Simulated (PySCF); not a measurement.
## Electron correlation in At⁶⁴⁺ (astatine, charge +64)

[Ar] 3d3, high-spin 4F determinant. All numbers are calculated (PySCF 2.14, scalar relativity by spin-free X2C-1e, in an uncontracted even-tempered set (17 s from 18 bohr⁻², ratio 2.5; 13 p from 24 bohr⁻², ratio 2.5; 7 d from 24 bohr⁻², ratio 2.5; 4 f from 87 bohr⁻², ratio 2.7; 3 g from 130 bohr⁻², ratio 2.7)). Frozen: [Ne]; 11 electrons correlated; the 27 highest virtual orbitals of each spin left out.

```csv
level,correlation energy (mhartree)
CCSD,-508.11
(T),-0.90
CCSD(T),-509.01
```

Diagnostics: T1 = 0.00012, D1 = 0.0003, largest double amplitude 0.017.

Is a single reference adequate?

Yes, within this model without spin-orbit coupling: T1 lies below 0.03 and no double amplitude reaches 0.07.

At this charge the one-electron X2C treatment keeps the bare 1/r₁₂, with no two-electron picture change or Breit term. The effect here is smaller than on the frozen 1s shell; and a scalar Hamiltonian misses the large spin-orbit splitting of the p shells, which matters for ns² → np² pairs.

Spin-orbit coupling is strong in this species, so the high-spin LS determinant is a model state.

The PySCF run behind this took 2.6 min of wall time on one thread of Arm Neoverse V1. The host was shared with other jobs, which can slow a run. Work shared with other runs, such as the integrals, isn't counted.
